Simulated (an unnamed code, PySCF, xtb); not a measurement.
Gas-phase conformational change R1 → P1 of dimethoxymethane (anti,anti to gauche,gauche), each structure at its B3LYP-D3(BJ)/def2-TZVP stationary point, reached from a drawn start; harmonic modes at that level show minima.
R1, C3H8O2 (SMILES COCOC) (charge 0, multiplicity 1):
```xyz
13

C      2.030     0.624     0.958
O      0.701     0.202     1.175
C      0.006     0.002    -0.015
O     -1.276    -0.407     0.345
C     -2.099    -0.649    -0.777
H      2.602    -0.121     0.391
H      2.067     1.579     0.417
H      2.487     0.753     1.937
H     -0.036     0.939    -0.604
H      0.503    -0.773    -0.630
H     -3.070    -0.960    -0.397
H     -1.691    -1.445    -1.412
H     -2.226     0.255    -1.386
```
P1, C3H8O2 (SMILES COCOC) (charge 0, multiplicity 1):
```xyz
13

C      1.303     1.168     0.691
O     -0.015     0.718     0.967
C     -0.819     0.605    -0.175
O     -0.411    -0.404    -1.058
C     -0.563    -1.714    -0.533
H      1.844     0.462     0.057
H      1.285     2.146     0.194
H      1.812     1.262     1.648
H     -1.829     0.409     0.201
H     -0.797     1.529    -0.761
H     -0.263    -2.406    -1.318
H     -1.608    -1.907    -0.263
H      0.062    -1.869     0.349
```

```json
[
 {"level": "GFN1-xTB", "reaction energy (kJ/mol)": "-39.9", "minus CCSD(T)/cc-pVTZ": "-14.8"},
 {"level": "GFN2-xTB", "reaction energy (kJ/mol)": "-31.5", "minus CCSD(T)/cc-pVTZ": "-6.3"},
 {"level": "HF/cc-pVDZ", "reaction energy (kJ/mol)": "-23.8", "minus CCSD(T)/cc-pVTZ": "1.4"},
 {"level": "HF/cc-pVTZ", "reaction energy (kJ/mol)": "-19.3", "minus CCSD(T)/cc-pVTZ": "5.8"},
 {"level": "HF/cc-pVQZ", "reaction energy (kJ/mol)": "-18.1", "minus CCSD(T)/cc-pVTZ": "7.1"},
 {"level": "SVWN5/def2-TZVPP", "reaction energy (kJ/mol)": "-23.8", "minus CCSD(T)/cc-pVTZ": "1.3"},
 {"level": "PBE/def2-TZVPP", "reaction energy (kJ/mol)": "-22.1", "minus CCSD(T)/cc-pVTZ": "3.1"},
 {"level": "PBE-D3(BJ)/def2-TZVPP", "reaction energy (kJ/mol)": "-23.4", "minus CCSD(T)/cc-pVTZ": "1.8"},
 {"level": "PBE-D4/def2-TZVPP", "reaction energy (kJ/mol)": "-23.6", "minus CCSD(T)/cc-pVTZ": "1.6"},
 {"level": "BLYP/def2-TZVPP", "reaction energy (kJ/mol)": "-22.1", "minus CCSD(T)/cc-pVTZ": "3.1"},
 {"level": "BLYP-D3(BJ)/def2-TZVPP", "reaction energy (kJ/mol)": "-24.7", "minus CCSD(T)/cc-pVTZ": "0.5"},
 {"level": "BLYP-D4/def2-TZVPP", "reaction energy (kJ/mol)": "-25.3", "minus CCSD(T)/cc-pVTZ": "-0.2"},
 {"level": "revPBE/def2-TZVPP", "reaction energy (kJ/mol)": "-20.8", "minus CCSD(T)/cc-pVTZ": "4.4"},
 {"level": "revPBE-D3(BJ)/def2-TZVPP", "reaction energy (kJ/mol)": "-23.5", "minus CCSD(T)/cc-pVTZ": "1.7"},
 {"level": "revPBE-D4/def2-TZVPP", "reaction energy (kJ/mol)": "-24.5", "minus CCSD(T)/cc-pVTZ": "0.7"},
 {"level": "r2SCAN/def2-TZVPP", "reaction energy (kJ/mol)": "-22.8", "minus CCSD(T)/cc-pVTZ": "2.4"},
 {"level": "r2SCAN-D3(BJ)/def2-TZVPP", "reaction energy (kJ/mol)": "-23.2", "minus CCSD(T)/cc-pVTZ": "1.9"},
 {"level": "r2SCAN-D4/def2-TZVPP", "reaction energy (kJ/mol)": "-23.1", "minus CCSD(T)/cc-pVTZ": "2.0"},
 {"level": "B97M-V/def2-TZVPP", "reaction energy (kJ/mol)": "-21.0", "minus CCSD(T)/cc-pVTZ": "4.2"},
 {"level": "B3LYP/def2-TZVPP", "reaction energy (kJ/mol)": "-21.5", "minus CCSD(T)/cc-pVTZ": "3.7"},
 {"level": "B3LYP-D4/def2-TZVPP", "reaction energy (kJ/mol)": "-23.9", "minus CCSD(T)/cc-pVTZ": "1.3"},
 {"level": "PBE0/def2-TZVPP", "reaction energy (kJ/mol)": "-20.8", "minus CCSD(T)/cc-pVTZ": "4.3"},
 {"level": "PBE0-D3(BJ)/def2-TZVPP", "reaction energy (kJ/mol)": "-22.1", "minus CCSD(T)/cc-pVTZ": "3.1"},
 {"level": "PBE0-D4/def2-TZVPP", "reaction energy (kJ/mol)": "-22.2", "minus CCSD(T)/cc-pVTZ": "3.0"},
 {"level": "BHLYP-D3(BJ)/def2-TZVPP", "reaction energy (kJ/mol)": "-22.4", "minus CCSD(T)/cc-pVTZ": "2.8"},
 {"level": "BHLYP-D4/def2-TZVPP", "reaction energy (kJ/mol)": "-22.5", "minus CCSD(T)/cc-pVTZ": "2.7"},
 {"level": "CAM-B3LYP/def2-TZVPP", "reaction energy (kJ/mol)": "-22.5", "minus CCSD(T)/cc-pVTZ": "2.7"},
 {"level": "CAM-B3LYP-D3(BJ)/def2-TZVPP", "reaction energy (kJ/mol)": "-23.7", "minus CCSD(T)/cc-pVTZ": "1.5"},
 {"level": "wB97M-V/def2-TZVPP", "reaction energy (kJ/mol)": "-23.8", "minus CCSD(T)/cc-pVTZ": "1.4"},
 {"level": "B2PLYP-D3(BJ)/def2-TZVPP", "reaction energy (kJ/mol)": "-24.1", "minus CCSD(T)/cc-pVTZ": "1.1"},
 {"level": "B2PLYP-D4/def2-TZVPP", "reaction energy (kJ/mol)": "-24.1", "minus CCSD(T)/cc-pVTZ": "1.0"},
 {"level": "MP2/cc-pVDZ", "reaction energy (kJ/mol)": "-28.5", "minus CCSD(T)/cc-pVTZ": "-3.4"},
 {"level": "MP2/cc-pVQZ", "reaction energy (kJ/mol)": "-24.2", "minus CCSD(T)/cc-pVTZ": "0.9"},
 {"level": "SCS-MP2/cc-pVDZ", "reaction energy (kJ/mol)": "-27.8", "minus CCSD(T)/cc-pVTZ": "-2.7"},
 {"level": "SCS-MP2/cc-pVTZ", "reaction energy (kJ/mol)": "-24.5", "minus CCSD(T)/cc-pVTZ": "0.7"},
 {"level": "SCS-MP2/cc-pVQZ", "reaction energy (kJ/mol)": "-23.4", "minus CCSD(T)/cc-pVTZ": "1.8"},
 {"level": "CCSD/cc-pVDZ", "reaction energy (kJ/mol)": "-27.5", "minus CCSD(T)/cc-pVTZ": "-2.4"},
 {"level": "CCSD/cc-pVTZ", "reaction energy (kJ/mol)": "-24.1", "minus CCSD(T)/cc-pVTZ": "1.1"},
 {"level": "CCSD(T)/cc-pVDZ", "reaction energy (kJ/mol)": "-28.3", "minus CCSD(T)/cc-pVTZ": "-3.2"},
 {"level": "CCSD(T)/cc-pVTZ", "reaction energy (kJ/mol)": "-25.2", "minus CCSD(T)/cc-pVTZ": "0.0"}
]
```

 The comparison column counts from a level with limits of its own.

P less R. No zero-point or thermal terms. One arrangement of each flexible species, with no search for the lowest.

Frozen-core correlation throughout.

Programs: unnamed code (Gaussian basis) for Hartree–Fock, density functionals and correlated methods; PySCF for the D3/D4 terms; xtb for the GFN methods. No computed number here is a measurement.

The unnamed code is a first-principles code.
